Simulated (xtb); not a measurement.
xtb input (GFN2-xTB) for SbF3 in a triplet state (two unpaired electrons; an excited state, as the ground state is a closed-shell singlet):

```bash
xtb mol.xyz --gfn 2 --ohess tight --chrg 0 --uhf 2
```
mol.xyz:
```
4

Sb     0.03794729    -0.03726072     0.88937195
F     -1.24648362    -0.93088743    -0.25417801
F     -0.14841124     1.51672271    -0.28070022
F      1.43407573    -0.60433228    -0.28160428
```

Output:

```
-----------------------------------------------------------
     |                   =====================                   |
     |                           x T B                           |
     |                   =====================                   |
     |                         S. Grimme                         |
     |          Mulliken Center for Theoretical Chemistry        |
     |                    University of Bonn                     |
      -----------------------------------------------------------

   xtb is free software: you can redistribute it and/or modify it under
   the terms of the GNU Lesser General Public License as published by
   the Free Software Foundation, either version 3 of the License, or
   (at your option) any later version.

   xtb is distributed in the hope that it will be useful,
   but WITHOUT ANY WARRANTY; without even the implied warranty of
   MERCHANTABILITY or FITNESS FOR A PARTICULAR PURPOSE.  See the
   GNU Lesser General Public License for more details.

   Cite this work as:
   * C. Bannwarth, E. Caldeweyher, S. Ehlert, A. Hansen, P. Pracht,
     J. Seibert, S. Spicher, S. Grimme, WIREs Comput. Mol. Sci., 2020, 11,
     e01493. DOI: 10.1002/wcms.1493

   for GFN2-xTB:
   * C. Bannwarth, S. Ehlert and S. Grimme., J. Chem. Theory Comput., 2019,
     15, 1652-1671. DOI: 10.1021/acs.jctc.8b01176
   for GFN1-xTB:
   * S. Grimme, C. Bannwarth, P. Shushkov, J. Chem. Theory Comput., 2017,
     13, 1989-2009. DOI: 10.1021/acs.jctc.7b00118
   for GFN0-xTB:
   * P. Pracht, E. Caldeweyher, S. Ehlert, S. Grimme, ChemRxiv, 2019, preprint.
     DOI: 10.26434/chemrxiv.8326202.v1
   for GFN-FF:
   * S. Spicher and S. Grimme, Angew. Chem. Int. Ed., 2020, 59, 15665-15673.
     DOI: 10.1002/anie.202004239

   for ALPB and GBSA implicit solvation:
   * S. Ehlert, M. Stahn, S. Spicher, S. Grimme, J. Chem. Theory Comput.,
     2021, 17, 4250-4261. DOI: 10.1021/acs.jctc.1c00471

   for ddCOSMO and CPCM-X implicit solvation:
   * M. Stahn, S. Ehlert, S. Grimme, J. Phys. Chem. A,
     2023, XX, XXXX-XXXX. DOI: 10.1021/acs.jpca.3c04382

   for DFT-D4:
   * E. Caldeweyher, C. Bannwarth and S. Grimme, J. Chem. Phys., 2017,
     147, 034112. DOI: 10.1063/1.4993215
   * E. Caldeweyher, S. Ehlert, A. Hansen, H. Neugebauer, S. Spicher,
     C. Bannwarth and S. Grimme, J. Chem. Phys., 2019, 150, 154122.
     DOI: 10.1063/1.5090222
   * E. Caldeweyher, J.-M. Mewes, S. Ehlert and S. Grimme, Phys. Chem. Chem. Phys.
     2020, 22, 8499-8512. DOI: 10.1039/D0CP00502A

   for sTDA-xTB:
   * S. Grimme and C. Bannwarth, J. Chem. Phys., 2016, 145, 054103.
     DOI: 10.1063/1.4959605

   in the mass-spec context:
   * V. Asgeirsson, C. Bauer and S. Grimme, Chem. Sci., 2017, 8, 4879.
[...]
     4   9 F    1.091 --     1 Sb   0.750     3 F    0.221     2 F    0.120
 ---------------------------------------------------------------------------

Topologies differ in total number of bonds
Writing topology from bond orders to xtbtopo.mol

molecular dipole:
                 x           y           z       tot (Debye)
 q only:        0.301       0.267       0.112
   full:        0.397       0.369       0.154       1.432
molecular quadrupole (traceless):
                xx          xy          yy          xz          yz          zz
 q only:       -1.350       2.797      -3.374      -0.765      -0.907       4.724
  q+dip:       -1.624       3.123      -3.830      -0.911      -1.053       5.454
   full:       -1.485       4.034      -4.586      -0.842      -1.109       6.071

           -------------------------------------------------
          |                Geometry Summary                 |
           -------------------------------------------------

      molecular mass/u    :      178.7549932
   center of mass at/Å    :        0.1233748       0.0801336       0.0575302
  moments of inertia/u·Å² :        0.8706376E+02   0.1769054E+03   0.2639677E+03
rotational constants/cm⁻¹ :        0.1936240E+00   0.9529179E-01   0.6386248E-01

           -------------------------------------------------
          |               Frequency Printout                |
           -------------------------------------------------
 projected vibrational frequencies (cm⁻¹)
eigval :       -0.00    -0.00    -0.00     0.00     0.00     0.00
eigval :       15.03    40.98   128.01   225.51   310.26   360.78
 reduced masses (amu)
   1: 48.14   2: 39.82   3: 70.97   4: 83.56   5: 56.21   6: 27.49   7: 26.86   8: 28.58
   9: 50.11  10: 48.39  11: 25.26  12: 30.87
 IR intensities (km·mol⁻¹)
   1:  0.21   2:  0.60   3:  0.11   4:  0.01   5:  0.28   6:  0.10   7:  5.29   8:  6.72
   9: 31.82  10: 28.39  11: 12.77  12: 44.42
 Raman intensities (Ä⁴*amu⁻¹)
   1:  0.00   2:  0.00   3:  0.00   4:  0.00   5:  0.00   6:  0.00   7:  0.00   8:  0.00
   9:  0.00  10:  0.00  11:  0.00  12:  0.00
 output can be read by thermo (or use thermo option).
 writing <g98.out> molden fake output.
 recommended (thermochemical) frequency scaling factor: 1.0
           -------------------------------------------------
          |             Thermodynamic Functions             |
           -------------------------------------------------

cs  symmetry found (for desy threshold:  0.10E+00) used in thermo

          ...................................................
          :                      SETUP                      :
          :.................................................:
          :  # frequencies                           6      :
          :  # imaginary freq.                       0      :
          :  linear?                             false      :
          :  only rotor calc.                    false      :
          :  symmetry                               cs      :
          :  rotational number                       1      :
          :  scaling factor                  1.0000000      :
          :  rotor cutoff                   50.0000000 cm⁻¹ :
Note: The following floating-point exceptions are signalling: IEEE_UNDERFLOW_FLAG IEEE_DENORMAL
normal termination of xtb
          :  imag. cutoff                  -20.0000000 cm⁻¹ :
          :.................................................:

    mode    ω/cm⁻¹     T·S(HO)/kcal·mol⁻¹    T·S(FR)/kcal·mol⁻¹   T·S(vib)
   ------------------------------------------------------------------------
       1     15.03    -2.14724 (  0.81%)    -1.41079 ( 99.19%)    -1.41675
       2     40.98    -1.55372 ( 31.09%)    -1.11481 ( 68.91%)    -1.25126
       3    128.01    -0.88721 ( 97.73%)    -0.77784 (  2.27%)    -0.88472
       4    225.51    -0.57078 ( 99.76%)    -0.61019 (  0.24%)    -0.57088
   ------------------------------------------------------------------------

   temp. (K)  partition function   enthalpy   heat capacity  entropy
                                   cal/mol     cal/K/mol   cal/K/mol   J/K/mol
 298.15  VIB   407.                 2337.844      9.213     16.311
         ROT  0.154E+06              888.752      2.981     26.719
         INT  0.627E+08             3226.597     12.194     43.030
         TR   0.231E+28             1481.254      4.968     41.431
         TOT                        4707.8505    17.1622    84.4603   353.3820

       T/K    H(0)-H(T)+PV         H(T)/Eh          T*S/Eh         G(T)/Eh
   ------------------------------------------------------------------------
    298.15    0.750244E-02    0.996415E-02    0.401298E-01   -0.301657E-01
   ------------------------------------------------------------------------

         :::::::::::::::::::::::::::::::::::::::::::::::::::::
         ::                  THERMODYNAMIC                  ::
         :::::::::::::::::::::::::::::::::::::::::::::::::::::
         :: total free energy         -16.450008323326 Eh   ::
         ::.................................................::
         :: total energy              -16.419842648535 Eh   ::
         :: zero point energy           0.002461715286 Eh   ::
         :: G(RRHO) w/o ZPVE           -0.032627390076 Eh   ::
         :: G(RRHO) contrib.           -0.030165674791 Eh   ::
         :::::::::::::::::::::::::::::::::::::::::::::::::::::

optimized geometry written to: xtbopt.xyz

           -------------------------------------------------
          | TOTAL ENERGY              -16.419842648535 Eh   |
          | TOTAL ENTHALPY            -16.409878495904 Eh   |
          | TOTAL FREE ENERGY         -16.450008323326 Eh   |
          | GRADIENT NORM               0.000277968490 Eh/α |
          | HOMO-LUMO GAP               2.562706254543 eV   |
           -------------------------------------------------

------------------------------------------------------------------------
------------------------------------------------------------------------
 total:
 SCF:
 ANC optimizer:
 analytical hessian:
```
